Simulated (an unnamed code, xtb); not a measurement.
# Relative energy of two conformers of CH4FGeO+

Structure a is `C[OH+][Ge][F]`, a singlet and structure b is `C[OH+][Ge][F]`, a singlet. Both are isolated ions in the gas phase, relaxed with B3LYP-D3(BJ)/def2-SVP.

a (Å):

```json
{"atom": "C", "x (Å)": "-0.7857", "y (Å)": "2.0082", "z (Å)": "0.3842"}
{"atom": "F", "x (Å)": "-1.7656", "y (Å)": "3.4364", "z (Å)": "2.8004"}
{"atom": "Ge", "x (Å)": "-1.9402", "y (Å)": "1.7999", "z (Å)": "3.3301"}
{"atom": "O", "x (Å)": "-1.2201", "y (Å)": "1.1864", "z (Å)": "1.5319"}
{"atom": "H", "x (Å)": "0.2735", "y (Å)": "1.7967", "z (Å)": "0.1917"}
{"atom": "H", "x (Å)": "-1.4175", "y (Å)": "1.7568", "z (Å)": "-0.4768"}
{"atom": "H", "x (Å)": "-0.9294", "y (Å)": "3.0503", "z (Å)": "0.6856"}
{"atom": "H", "x (Å)": "-1.1278", "y (Å)": "0.2333", "z (Å)": "1.3495"}
```

b (Å):

```xyz
8

C     0.6289   -1.0999    0.1768
F    -1.9860    1.9571    0.3287
Ge   -0.5670    1.6570    1.2714
O    -0.3689   -0.0256    0.1654
H     1.1239   -1.1328   -0.8020
H     0.1255   -2.0472    0.4081
H     1.3523   -0.8504    0.9622
H    -1.0677   -0.1528   -0.5068
```

Energies in hartree; the thermal terms are from B3LYP-D3(BJ)/def2-SVP harmonic frequencies (ideal gas, rigid rotor, one conformer each, 298.15 K, 1 atm) and include the zero-point energy:

|  | a | b |
| --- | --- | --- |
| E, CCSD(T)/def2-TZVP | −2290.675834 | −2290.675867 |
| zero-point energy | 0.055641 | 0.055443 |
| H(298 K) − E | 0.062628 | 0.062552 |
| G(298 K) − E | 0.025272 | 0.024659 |

Work out ΔE, ΔE₀, ΔH and ΔG for a → b in kJ/mol (1 Eh = 2625.50 kJ/mol) and the equilibrium ratio [b]/[a].

1. ΔE = −2290.675867 − (−2290.675834) = −0.000033 Eh = −0.09 kJ/mol.
2. ΔE₀ = ΔE + ΔZPE = −0.000033 + (−0.000198) Eh = −0.61 kJ/mol.
3. ΔH = ΔE + (−0.000076) Eh = −0.29 kJ/mol.
4. ΔG = ΔE + (−0.000613) Eh = −1.70 kJ/mol, so ΔS = (ΔH − ΔG)/T = +4.7 J/(mol K).
5. kT = 0.9442 mEh, so K = [b]/[a] = exp(−ΔG/kT) = exp(+0.68) ≈ 2.

The two are too close for this level to say which is favoured. An error of 4 kJ/mol in ΔG would change K by a factor of 5. Mirror images and further conformers aren't counted.

Other levels gave ΔE = +2.3 (B3LYP-D3(BJ)/def2-SVP); −2.3 (HF/def2-TZVP); −0.2 (MP2/def2-TZVP) kJ/mol. The correlated steps freeze 12 core orbitals; the filled d shell of Ge is correlated, in a basis made for valence electrons. Programs: unnamed code.

The unnamed code was a development build.
